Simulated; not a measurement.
Values are calculated unless marked as measured or tabulated.
Species: Gd15+. Configuration: [Kr] 4d9 4f3 5d1 (not the ground configuration). Code: a radial shooting solver on a logarithmic mesh with Libxc functionals. Model: scalar-relativistic Kohn-Sham, PW91, spin-unpolarised, spherical densities, point nucleus.

Local quantities along the radius. ELF = 1/(1 + alpha^2) is the electron localisation function; alpha = (tau - tau_W)/tau_unif compares the Pauli kinetic energy density with that of the uniform gas; r v_xc is r times the local exchange-correlation potential (hartree bohr). tau is taken from the large components.

r (bohr),ELF,alpha,r v_xc
0.001351,0.999,0.02459,-0.1344
0.001773,0.999,0.02606,-0.1548
0.002309,0.999,0.02846,-0.1804
0.00303,0.999,0.03243,-0.2130
0.003977,0.998,0.03883,-0.2525
0.005221,0.998,0.04945,-0.2984
0.006853,0.995,0.06799,-0.3494
0.008995,0.990,0.1028,-0.4026
0.01181,0.971,0.1739,-0.4533
0.0155,0.901,0.3311,-0.4956
0.02018,0.694,0.6633,-0.5249
0.02649,0.404,1.215,-0.5471
0.03477,0.336,1.406,-0.5872
0.04563,0.527,0.9476,-0.7043
0.0599,0.724,0.6176,-0.8359
0.07862,0.698,0.6582,-0.9019
0.1032,0.431,1.150,-0.9013
0.1355,0.375,1.291,-0.9548
0.1764,0.651,0.7326,-1.151
0.2315,0.731,0.6068,-1.210
0.3039,0.350,1.363,-1.064
0.3989,0.308,1.499,-1.075
0.5236,0.723,0.6196,-1.323
0.6872,0.698,0.6570,-1.252
0.902,0.285,1.584,-0.9416
1.184,0.038,5.023,-0.6757
1.542,0.025,6.247,-0.5105
2.024,0.007,11.77,-0.4915
2.656,0.000,62.73,-0.1248
3.486,0.000,1083,-0.0007358

On this mesh the ELF has minima near r = 0.030, 0.12, 0.35 bohr, which separate the shells, and maxima near 0.069 (0.74), 0.20 (0.74), 0.60 (0.76).

Self-consistent cycle (total energy in hartree, residual of the potential): 1: -11122.81337, 5e+01; 2: -11168.71439, 3e+01; 3: -11192.91069, 1e+00; 4: -11193.11372, 6e-01; 5: -11193.07871, 1e-01; 6: -11193.07907, 2e-02; 7: -11193.07927, 3e-03; 8: -11193.07930, 4e-05; 9: -11193.07930, 7e-06; 10: -11193.07930, 3e-06; 11: -11193.07930, 2e-06; 12: -11193.07930, 2e-08; 13: -11193.07930, 8e-09.

Cost: the calculation behind this took 0.14 s of wall time on one thread of Arm Neoverse V2. The host was shared, so the time is rough.
